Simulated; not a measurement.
Results of a calculation; reference values are marked as such.
H, configuration 2p1 (not the ground configuration). Code: a radial shooting solver on a logarithmic mesh with Libxc functionals. Model: Dirac Kohn-Sham, BP86, spin-unpolarised, spherical densities, point nucleus; open shells fill j = l - 1/2 first.

Unscreened Slater integrals over Kohn-Sham orbitals (hartree). Large and small components are both included. Empty in this configuration: 2p3/2.

integral            value
F0(2p1/2,2p1/2)   0.17463
F0(2p1/2,2p3/2)   0.17463
G2(2p1/2,2p3/2)  0.084736
F0(2p3/2,2p3/2)   0.17463
F2(2p3/2,2p3/2)  0.084736

The calculation behind this took 0.03 s of wall time on one thread (processor not recorded).
